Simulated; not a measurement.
Two structures of CH5BrOSi, closed shell, reached by relaxing down either side of one saddle point (PBE0-D4/def2-TZVP). Energies are electronic, without zero-point energy. Basis: def2-TZVPP and def2-QZVPP; cores frozen in the correlated methods. Filled d shells of the heavier atoms are correlated. The def2 sets are not built for correlating such inner shells, so the correlated values are less sure here. Extrapolation: Hartree–Fock as exp(−7.88 √X), correlation as X^−2.97. First:

Si1  (-0.082, 1.290, 0.238)
Br2  (0.297, 1.803, -1.895)
O3  (0.531, -0.170, 0.604)
C4  (0.123, -1.382, 0.004)
H5  (0.429, -1.419, -1.046)
H6  (-1.555, 1.317, 0.404)
H7  (0.616, 2.273, 1.088)
H8  (0.603, -2.201, 0.541)
H9  (-0.963, -1.511, 0.062)
(Å)

Second:

```
9
angstrom
Si -0.2680 0.7346 0.8378
Br 0.6731 0.6684 -2.9480
O -0.3652 -0.6757 1.7044
C 0.0030 -0.9888 0.3195
H 0.3885 0.1688 -1.6292
H -1.5361 1.4327 0.5469
H 0.8651 1.6316 1.1402
H 1.0020 -1.4125 0.2322
H -0.7624 -1.5592 -0.2039
```

Which bonds change from the first to the second?

CH₅BrOSi ([CH3][O][SiH2][Br]) → CH₄OSi ([CH2]1[O][SiH2]1) + HBr; bonds formed: Si1–C4, Br2–H5; bonds broken: Si1–Br2, C4–H5.

Give the saddle point's structure and its height above each. (An estimate is asked for; the value comes from the calculation.)

The calculation gives: 3.437 eV above the first and 0.481 eV above the second (CCSD(T) at an estimated basis limit (MP2 extrapolated from triple and quadruple zeta, plus CCSD(T) − MP2 in triple zeta)).
```csv
atom,x (Å),y (Å),z (Å)
Si1,-0.1965,0.7977,0.5253
Br2,0.4835,1.0044,-2.2761
O3,-0.3367,-0.5112,1.5236
C4,0.0319,-1.0595,0.2242
H5,0.2589,-0.0878,-1.0080
H6,-1.4771,1.4334,0.1907
H7,0.9746,1.6388,0.8031
H8,1.0116,-1.5356,0.2279
H9,-0.7504,-1.6802,-0.2107
```

The T1 diagnostic stays at or below 0.012.

Labels in which every atom is bracketed show which atoms are joined, not bond orders.

For scale, one of the runs: CCSD(T)/def2-TZVPP, 222 basis functions, launched by `dft run in.yaml --threads 4 --pin off --events-out ev --progress --plain --max-ram 9574MiB`. Time: 2.2 min of wall clock on 4 CPU threads of an Arm Neoverse V1; the host was shared. Peak host memory: 3.5 GiB.
